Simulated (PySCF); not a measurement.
A series of related molecules.

All values: PBE0/pcSseg-1 (PySCF) at GFN2-xTB geometries, gas phase, one conformer each.

(1) Rank by the highest Hirshfeld charge on any atom, highest value first.
A. `CC[Si@H](C)[SiH2]CCl`
B. `C[Si@@H](C=O)[SiH2]CCl`
C. `CCO[Si@@H](C)[SiH2]CCl`
D. `N#CC[Si@@H]([SiH2]CCl)C`

(2) Rank by the lowest Hirshfeld charge on any atom, highest value first.
A. `ClC[SiH2][Si@@H](C)CC#N`
B. `COC[Si@H](C)[SiH2]CCl`
C. `CCO[Si@@H](C)[SiH2]CCl`

(3) Rank by HOMO energy, highest first.
A. `CC(=O)[Si@@H](C)[SiH2]CCl`
B. `CCO[Si@@H](C)[SiH2]CCl`
C. `C[Si@H]([SiH2]CCl)C1=CC=CO1`
D. `C[Si@@H](C=O)[SiH2]CCl`
E. `C=C(C)[Si@H](C)[SiH2]CCl`
F. `C[Si@@H](CC#N)[SiH2]CCl`

Answers

(1) C (+0.333 e), D (+0.299 e), A (+0.283 e), B (+0.270 e).

(2) B (-0.214 e), C (-0.224 e), A (-0.240 e).

(3) C (-6.51 eV), A (-6.72 eV), D (-6.93 eV), E (-7.57 eV), B (-7.83 eV), F (-8.24 eV).

All values together:

```
                   SMILES      formula  μ (D)  HOMO (eV)  LUMO (eV)  lowest IAO charge (e)  highest IAO charge (e)  lowest Hirshfeld charge (e)  highest Hirshfeld charge (e)
  C[Si@@H](CC#N)[SiH2]CCl  C4H10ClNSi2   3.04      -8.24      -0.63             -0.704 (C)             +0.643 (Si)                   -0.240 (N)                   +0.299 (Si)
   CCO[Si@@H](C)[SiH2]CCl  C4H13ClOSi2   2.26      -7.83      -0.18             -0.734 (C)             +0.876 (Si)                   -0.224 (O)                   +0.333 (Si)
     CC[Si@H](C)[SiH2]CCl   C4H13ClSi2   1.73      -7.83      -0.17             -0.700 (C)             +0.624 (Si)                   -0.213 (C)                   +0.283 (Si)
  CC(C)[Si@H](C)[SiH2]CCl   C5H15ClSi2   1.77      -7.77      -0.19             -0.699 (C)             +0.612 (Si)                   -0.212 (C)                   +0.278 (Si)
CC(=O)[Si@@H](C)[SiH2]CCl  C4H11ClOSi2   2.26      -6.72      -1.12             -0.704 (C)             +0.549 (Si)                   -0.229 (O)                   +0.264 (Si)
   C[Si@@H](C=O)[SiH2]CCl   C3H9ClOSi2   1.25      -6.93      -1.47             -0.694 (C)             +0.563 (Si)                   -0.210 (O)                   +0.270 (Si)
C[Si@H]([SiH2]CCl)c1ccco1  C6H11ClOSi2   1.26      -6.51      -0.47             -0.706 (C)             +0.631 (Si)                   -0.214 (C)                   +0.275 (Si)
    COC[Si@H](C)[SiH2]CCl  C4H13ClOSi2   2.66      -7.63       0.14             -0.701 (C)             +0.633 (Si)                   -0.214 (C)                   +0.282 (Si)
 CC(C)O[Si@H](C)[SiH2]CCl  C5H15ClOSi2   2.07      -7.73      -0.22             -0.730 (C)             +0.874 (Si)                   -0.220 (C)                   +0.336 (Si)
 C=C(C)[Si@H](C)[SiH2]CCl   C5H13ClSi2   1.93      -7.57      -0.23             -0.702 (C)             +0.615 (Si)                   -0.212 (C)                   +0.271 (Si)
```

Conformers: `[CH3:1][Si@@H:2]([CH2:3][C:4]#[N:5])[SiH2:6][CH2:7][Cl:8]` with C1–Si2–C3–C4 75°, C1–Si2–Si6–C7 -143°, Si2–Si6–C7–Cl8 -53°; `[CH3:1][CH2:2][O:3][Si@@H:4]([CH3:5])[SiH2:6][CH2:7][Cl:8]` with C1–C2–O3–Si4 144°, C2–O3–Si4–C5 61°, O3–Si4–Si6–C7 -158°, Si4–Si6–C7–Cl8 -54°; `[CH3:1][CH2:2][Si@H:3]([CH3:4])[SiH2:5][CH2:6][Cl:7]` with C1–C2–Si3–C4 -53°, C2–Si3–Si5–C6 -158°, Si3–Si5–C6–Cl7 -57°; `[CH3:1][CH:2]([CH3:3])[Si@H:4]([CH3:5])[SiH2:6][CH2:7][Cl:8]` with C1–C2–Si4–C5 69°, C2–Si4–Si6–C7 -155°, Si4–Si6–C7–Cl8 -56°; `[CH3:1][C:2](=[O:3])[Si@@H:4]([CH3:5])[SiH2:6][CH2:7][Cl:8]` with C1–C2–Si4–C5 -31°, C2–Si4–Si6–C7 139°, Si4–Si6–C7–Cl8 54°; `[CH3:1][Si@@H:2]([CH:3]=[O:4])[SiH2:5][CH2:6][Cl:7]` with C1–Si2–C3–O4 115°, C1–Si2–Si5–C6 89°, Si2–Si5–C6–Cl7 -52°; `[CH3:1][Si@H:2]([SiH2:3][CH2:4][Cl:5])[c:6]1[cH:7][cH:8][cH:9][o:10]1` with C1–Si2–Si3–C4 167°, Si2–Si3–C4–Cl5 57°, C1–Si2–C6–C7 -111°; `[CH3:1][O:2][CH2:3][Si@H:4]([CH3:5])[SiH2:6][CH2:7][Cl:8]` with C1–O2–C3–Si4 -176°, O2–C3–Si4–C5 146°, C3–Si4–Si6–C7 -175°, Si4–Si6–C7–Cl8 -53°; `[CH3:1][CH:2]([CH3:3])[O:4][Si@H:5]([CH3:6])[SiH2:7][CH2:8][Cl:9]` with C1–C2–O4–Si5 -155°, C2–O4–Si5–C6 -64°, O4–Si5–Si7–C8 -163°, Si5–Si7–C8–Cl9 -57°; `[CH2:1]=[C:2]([CH3:3])[Si@H:4]([CH3:5])[SiH2:6][CH2:7][Cl:8]` with C1–C2–Si4–C5 122°, C2–Si4–Si6–C7 160°, Si4–Si6–C7–Cl8 50°.

Cost: 10 timed runs behind this (PBE0/pcSseg-1 NMR shielding; inputs of 16 to 24 atoms) needed 26 s to 2.6 min of wall time each (median 92 s), on one thread of various AMD EPYC, Arm Neoverse and Intel Xeon processors. The hosts were shared with other jobs, which can slow a run.
